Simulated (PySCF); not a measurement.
# Correlation energy of Ce²⁸⁺ (cerium, charge +28)

[Ar] 3d10 4s2, closed-shell 1S. All numbers are calculated (PySCF 2.14, the spin-free X2C one-electron Hamiltonian (Gaussian nucleus), in an uncontracted even-tempered set (19 s from 2.2 bohr⁻², ratio 2.5; 13 p from 2.8 bohr⁻², ratio 2.5; 8 d from 5 bohr⁻², ratio 2.5; 5 f from 14 bohr⁻², ratio 2.7; 4 g from 21 bohr⁻², ratio 2.7)). Frozen: [Ne]; 20 electrons correlated; the 30 highest virtual orbitals of each spin left out.

| level | correlation energy (mhartree) |
| --- | --- |
| CCSD | -943.45 |
| (T) | -2.83 |
| CCSD(T) | -946.28 |

Diagnostics: T1 = 0.00048, D1 = 0.0019, largest double amplitude 0.050.

Is a single reference adequate?

Yes, within this model without spin-orbit coupling: T1 lies below 0.03 and no double amplitude reaches 0.07.

At this charge the one-electron X2C treatment keeps the bare 1/r₁₂, with no two-electron picture change or Breit term. The effect here is smaller than on the frozen 1s shell; and a scalar Hamiltonian misses the large spin-orbit splitting of the p shells, which matters for ns² → np² pairs.

The PySCF run behind this needed 64 s (wall time) on 2 threads of Arm Neoverse V2. The host was shared, so the time is rough. Work shared with other runs, such as the integrals, isn't counted.
